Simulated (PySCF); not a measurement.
# How methods differ on the ionisation energy of Cf⁷⁴⁺

Cf⁷⁴⁺ [Ar] 3d6 (5D) → Cf⁷⁵⁺ [Ar] 3d5 (6S), as a difference of total energies. Computed with PySCF 2.14 in an even-tempered Gaussian basis (17 s from 25 bohr⁻², ratio 2.5; 13 p from 33 bohr⁻², ratio 2.5; 7 d from 33 bohr⁻², ratio 2.5; 4 f from 120 bohr⁻², ratio 2.7; 3 g from 180 bohr⁻², ratio 2.7), with scalar relativity by spin-free X2C-1e. Correlated levels: outer shells: [Ne] frozen; virtual orbitals above 40 to 60 times the deepest correlated orbital energy dropped. The calculations carry no spin-orbit coupling.

```tsv
method	ionisation energy (eV)
UHF	9566.9
LDA	9567.6
PBE	9570.2
PBE0	9570.0
r2SCAN	9570.8
BLYP	9570.9
BHandHLYP	9569.8
MP2 (outer shells)	9568.2
SCS-MP2 (outer shells)	9568.4
```

Spin-orbit coupling is strong in these open shells (close to jj coupling). The scalar numbers leave it out and a first-order estimate fails, so it can dominate the gap to the real levels.

Breit and QED terms and the two-electron picture change are absent.

For comparison: 9480 ± 90 eV (theoretical estimate listed by NIST; NIST Atomic Spectra Database, ionization energies).
